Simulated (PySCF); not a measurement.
Compound: Ta(NH)(OSiH3)3 (singlet state).
SMILES: `[NH]=[Ta]([O][SiH3])([O][SiH3])[O][SiH3]`

The closed-shell ground state was solved at several levels (PySCF, density fitting, gas phase). Geometry: PBE0-D3(BJ)/def2-SVP; no solvent, vibrations or thermal averaging. Atoms past krypton carry effective core potentials; spin–orbit coupling is left out.

```csv
level,basis functions,HOMO (eV),LUMO (eV),gap (eV),dipole (D)
B3LYP/pcSseg-1 (def2-TZVP on Ta),230,-7.32,-0.59,6.73,0.32
PBE0/pcSseg-1 (def2-TZVP on Ta),230,-7.61,-0.38,7.23,0.34
```

Problem. What might PBE0/def2-SVPD (276 basis functions) give for the same quantities?

Solution. HOMO -7.72 eV, LUMO -0.54 eV, gap 7.18 eV, dipole 0.15 D.

Problem. Over all these levels, which gives the widest orbital gap and which the narrowest?

Solution. PBE0/pcSseg-1 (def2-TZVP on Ta) (global hybrid, 25 % exact exchange) has the widest, 7.23 eV, and B3LYP/pcSseg-1 (def2-TZVP on Ta) (global hybrid, 20 % exact exchange) the narrowest, 6.73 eV. The two share the basis. From the narrowest to the widest the HOMO moves by -0.29 eV and the LUMO by +0.21 eV.

Problem. How far do the dipole and the HOMO energy spread over the levels?

Solution. The dipole runs from 0.15 to 0.34 D (mean 0.27 D) and the HOMO from -7.72 to -7.32 eV.

Wall-clock times with 18 atoms in the input: B3LYP/pcSseg-1 Ta:def2-TZVP NMR shielding, 2.1 min; PBE0/pcSseg-1 Ta:def2-TZVP NMR shielding, 3.3 min; TDDFT PBE0/def2-SVPD, 4.4 min. They ran on one thread of AMD EPYC. Each time covers all that its run computed. The hosts were shared with other jobs, which can slow a run.
